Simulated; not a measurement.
`[CH3][Hf]([F])([F])[Br]` + H–F → `[CH3][Hf]([F])([F])[F]` + HBr at 600 K and 1 bar (ligand exchange at the Hf–Br bond).

Gas-phase electronic energies from the program, PBE0-D4/def2-TZVP geometries. CBS: MP2 limit from def2 TZ/QZ plus the TZ coupled-cluster correction, frozen cores. This one scheme is used for every species. Elements past krypton have def2 core potentials. For Br, Hf outer-core shells are correlated without core-valence functions, which leaves a few kJ/mol of doubt a bond. Scalar relativity is left out up to krypton.

```
                  species  CCSD(T)/CBS energy (Eh)  H − E (kJ/mol)  S (J/(mol·K))
`[CH3][Hf]([F])([F])[Br]`              -2860.91024           165.5          487.1
                      H–F               -100.39570            42.3          194.0
 `[CH3][Hf]([F])([F])[F]`               -387.39130           166.5          453.3
                      HBr              -2573.91920            33.5          219.1
```

H − E and S are ideal-gas, rigid-rotor, harmonic terms from PBE0-D4/def2-TZVP. 1 Eh = 2625.50 kJ/mol, R = 8.31446 J/(mol·K).

By hand: ΔE, ΔH, ΔS and ΔG.

ΔE = (-387.39130) + (-2573.91920) − (-2860.91024) − (-100.39570) = -0.00456 Eh = -12.0 kJ/mol. Δ(H − E) = 166.5 + 33.5 − 165.5 − 42.3 = -7.8, so ΔH = -19.8 kJ/mol. ΔS = 453.3 + 219.1 − 487.1 − 194.0 = -8.7 J/(mol·K). ΔG = -19.8 − 600 × (-8.7)/1000 = -14.6 kJ/mol.

By hand: the equilibrium constant, and the temperature at which ΔG would vanish if ΔH and ΔS stayed fixed.

log₁₀ K = −ΔG/(RT ln 10) = 1.3. ΔG = 0 at ΔH/ΔS = 2276 K, though so small a ΔS makes that figure unsure.

The number of gas molecules stays the same, so ΔS is small and ΔH decides. A doubt of 5 kJ/mol in ΔE shifts log₁₀ K by 0.4 here. These are equilibria of isolated gas molecules and say nothing of rates. Largest T1 diagnostic: 0.016 (customary marks: 0.02 for closed shells, 0.045 for open ones).

Wall times of runs on species here (2 to 8 atoms): PBE0-D4/def2-TZVP relaxation (4 runs), 0.76 to 43 s each; PBE0-D4/def2-TZVP vibrational analysis (4 runs), 1.2 s to 2 min each. They ran on 2 to 4 threads of various AMD EPYC and Arm Neoverse processors (where recorded). Some hosts were shared, so the times are rough. The program was a development build.
